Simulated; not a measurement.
A set of 12 reactions (substitution), with CCSD(T)/CBS values in kJ/mol:

```csv
reaction,ΔE
`[OH][GeH2][CH2][SiH](O)F` + HCl → `O[SiH](F)CCl` + `[OH][GeH3]`,102.1
`CC(F)(Cl)Cl` + HI → `FC(Cl)(Cl)I` + CH₄,52.2
`C=CC(O)(F)F` + HCl → `C=CC(F)(F)Cl` + H₂O,35.8
`CC(N)O` + CH₃NH₂ → `CNC(C)O` + NH₃,-10.3
`N[SiH2]CO` + `N=C=O` → `O=C=NCO` + `N[SiH3]`,35.6
`OC([SiH3])([SiH3])S` + H–F → `OC(F)([SiH3])S` + SiH₄,52.9
`BrC(Br)I` + H–F → `FC(Br)I` + HBr,22.3
`CC1(O)NCS1` + `Cl[SiH2][NH][GeH2][Cl]` → `C[N]([SiH2]Cl)[GeH2][Cl]` + `OC1NCS1`,81.7
`CCCCCCCCCCCC` + CH₃NH₂ → `CCCCNC` + `CCCCCCCC`,16.0
`OC[SiH2][AsH2]` + `CB(O)S` → `CB(O)SCO` + `[SiH3][AsH2]`,22.6
`CCCCSC` + `O=CO` → `CCOC=O` + `CCSC`,31.3
`C=CC(O)(F)F` + H–F → `OC(F)(F)F` + `C=C`,20.4
```

Program: an electronic-structure code. Geometries: PBE0-D4/def2-TZVP. ΔE: electronic, gas phase. CCSD(T)/CBS adds triple-zeta CCSD(T) − MP2 to the extrapolated MP2 energy (def2 sets, frozen cores). This one scheme is used for every species. DFT in def2-TZVPP. B3LYP here is the variant with VWN-RPA as its local correlation; programs differ in this. def2 core potentials past Kr. For As, Br, Ge, I outer-core shells are correlated without core-valence functions, which leaves a few kJ/mol of doubt a bond. Scalar relativity is left out up to krypton. Each species was taken in one conformer, which may not be the lowest.

(1) Give the mean, mean absolute and largest difference (level minus CCSD(T)/CBS, kJ/mol) for: PBE-D4, B3LYP-D4, ωB97X-V, ωB97M-V, B2PLYP, r2SCAN, PBE0, HF/def2-TZVPP, MP2/def2-TZVPP, CCSD/def2-TZVPP, HF/def2-QZVPP, MP2/def2-QZVPP, SCS-MP2/def2-QZVPP, CCSD/CBS(def2). (An estimate is asked.)

The largest T1 diagnostic in the set is 0.018, for `N=C=O` (customary mark 0.02).

CCSD(T)/CBS is a level of theory with its own doubt, and the functionals carry their triple-zeta basis error, so these figures describe this set and don't rank the functionals.

Results:

(1) Computed: 
```
             level   mean  mean absolute  largest
            PBE-D4   -6.5            6.9    -17.6
          B3LYP-D4   -6.4            7.2    -18.7
           ωB97X-V   -5.1            8.3    -22.0
           ωB97M-V   -3.3            6.0    -19.0
            B2PLYP   -6.1            8.0    -19.8
            r2SCAN   -7.4            8.6    -26.4
              PBE0   -6.0            8.6    -20.6
     HF/def2-TZVPP  -10.1           21.4    -41.9
    MP2/def2-TZVPP    2.1            3.1     10.0
   CCSD/def2-TZVPP   -1.2            6.0     14.5
     HF/def2-QZVPP  -10.3           21.3    -41.0
    MP2/def2-QZVPP    2.6            4.6     14.5
SCS-MP2/def2-QZVPP   -1.1            2.2     -6.4
    CCSD/CBS(def2)   -0.2            2.4      5.5
```

Wall-clock times of runs on species here (2 to 38 atoms): PBE-D4/def2-TZVPP single point (43 runs), 0.2 to 7.5 s each on 2 to 11 threads, plus one NVIDIA H100 GPU for 9 of the runs; B97M-V/def2-TZVPP single point (32 runs), 0.45 to 14 s each on 2 to 11 threads, plus one NVIDIA H100 GPU for 3 of the runs; CCSD(T)/def2-TZVPP single point (43 runs), 0.25 s to 14 min each on 2 to 11 threads, plus one NVIDIA H100 GPU for 9 of the runs; PBE0-D4/def2-TZVP vibrational analysis (29 runs), 0.8 s to 3.1 min each on 2 to 4 threads. They ran on various AMD EPYC, Arm Neoverse and Intel Xeon processors (where recorded). Some hosts and some GPUs were shared, so the times are rough. The program was a development build.
